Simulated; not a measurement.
`FC1([TeH])CO1` + `CCC` → `CC(C)[TeH]` + `FC1CO1` at 400 K and 1 bar (formal exchange of groups at a Te–C bond).

Program: an electronic-structure code. Geometries: PBE0-D4/def2-TZVP. ΔE: electronic, gas phase. CCSD(T)/CBS is the MP2 limit (def2-TZVPP, def2-QZVPP) plus CCSD(T) − MP2 in def2-TZVPP, frozen cores. Elements past krypton have def2 core potentials. For Te outer-core shells are correlated without core-valence functions, which leaves a few kJ/mol of doubt a bond.

```json
{"species": "`FC1([TeH])CO1`", "CCSD(T)/CBS energy (Eh)": "-520.52776", "H − E (kJ/mol)": "148.1", "S (J/(mol·K))": "362.6"}
{"species": "`CCC`", "CCSD(T)/CBS energy (Eh)": "-118.98051", "H − E (kJ/mol)": "294.1", "S (J/(mol·K))": "291.8"}
{"species": "`CC(C)[TeH]`", "CCSD(T)/CBS energy (Eh)": "-386.69819", "H − E (kJ/mol)": "293.2", "S (J/(mol·K))": "369.7"}
{"species": "`FC1CO1`", "CCSD(T)/CBS energy (Eh)": "-252.81736", "H − E (kJ/mol)": "150.4", "S (J/(mol·K))": "285.1"}
```

H − E and S are ideal-gas, rigid-rotor, harmonic terms from PBE0-D4/def2-TZVP, for one conformer and one mirror image of each species. 1 Eh = 2625.50 kJ/mol, R = 8.31446 J/(mol·K).

By hand: ΔE, ΔH, ΔS and ΔG.

ΔE = (-386.69819) + (-252.81736) − (-520.52776) − (-118.98051) = -0.00728 Eh = -19.1 kJ/mol. Δ(H − E) = 293.2 + 150.4 − 148.1 − 294.1 = 1.4, so ΔH = -17.7 kJ/mol. ΔS = 369.7 + 285.1 − 362.6 − 291.8 = 0.4 J/(mol·K). ΔG = -17.7 − 400 × (0.4)/1000 = -17.9 kJ/mol.

By hand: the equilibrium constant, and the temperature at which ΔG would vanish if ΔH and ΔS stayed fixed.

log₁₀ K = −ΔG/(RT ln 10) = 2.3. ΔH and −TΔS have one sign here, so there is no such temperature. One of them is within its doubt of zero, so this could turn.

The number of gas molecules stays the same, so ΔS is small and ΔH decides. A doubt of 5 kJ/mol in ΔE shifts log₁₀ K by 0.7 here. Other conformers and mirror images would add mixing entropy, several J/(mol·K) or more a flexible species. These are equilibria of isolated gas molecules and say nothing of rates. Largest T1 diagnostic: 0.012 (customary marks: 0.02 for closed shells, 0.045 for open ones).

Wall-clock times of runs on species here (7 to 12 atoms): PBE0-D4/def2-TZVPP single point (4 runs), 2.3 to 4 s each; MP2/def2-QZVPP single point (4 runs), 19 to 42 s each; PBE0-D4/def2-TZVP relaxation (4 runs), 12 to 38 s each; PBE0-D4/def2-TZVP vibrational analysis (4 runs), 99 s to 3 min each; CCSD(T)/def2-TZVPP single point (4 runs), 55 s to 4.6 min each. They ran on 2 to 4 threads of Arm Neoverse V1 (where recorded). Some hosts were shared with other jobs. The program was a development build.
